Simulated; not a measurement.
The structure below was handed to an optimiser as a first guess. Ga(Et)2, multiplicity 4.

```xyz
15

Ga     0.4980     0.8813     0.8261
C      1.8061    -0.8117     1.1190
C      1.1174    -2.0356     0.4923
H      2.0657    -1.0087     2.1771
H      2.7958    -0.6108     0.6089
H      0.9489    -1.9470    -0.5838
H      0.1716    -2.1949     0.9651
H      1.7799    -2.9601     0.6194
C     -1.2971     0.7577    -0.4169
C     -1.5298     2.1204    -1.1055
H     -2.1965     0.5004     0.2086
H     -1.1946    -0.0443    -1.1293
H     -0.7976     2.3535    -1.7501
H     -1.7111     2.9087    -0.3461
H     -2.4567     2.0909    -1.6849
```
Charge 0, spin multiplicity 4.

**Question.** Describe the outcome of relaxing it with PBE0/def2-TZVP, unrestricted.

**Answer.** After 21 energy evaluations the energy has fallen by 24.0 kcal/mol and the intended bonds are there, in a shape that is bent, 92°. The end point (C1): minimum.

Final geometry:
```xyz
15

Ga     0.4141     1.0486     1.1340
C      1.5838    -0.8144     0.7913
C      0.7695    -2.0636     0.8429
H      2.2314    -0.6289     1.6497
H      2.0755    -0.5893    -0.1519
H      0.0713    -2.1336     0.0063
H      0.2025    -2.1381     1.7725
H      1.4286    -2.9426     0.7815
C     -0.7467     0.7582    -0.7980
C     -1.5323     2.0170    -0.9501
H     -1.3051    -0.1388    -0.5455
H      0.0567     0.5951    -1.5110
H     -0.8865     2.8912    -1.0560
H     -2.2101     2.1817    -0.1093
H     -2.1526     1.9574    -1.8566
```

At this level the state lies 68.5 kcal/mol above the end found at multiplicity 2. At the end point <S²> = 3.76. Bonds are judged by distance (1.2 times the sum of covalent radii, 1.32 for bridging hydrogen, 1.5 where pieces are held stiffly; atoms across a flat four-ring of two O, N, S or halogen bridges, and doubly bridged s-block atoms, are not joined).
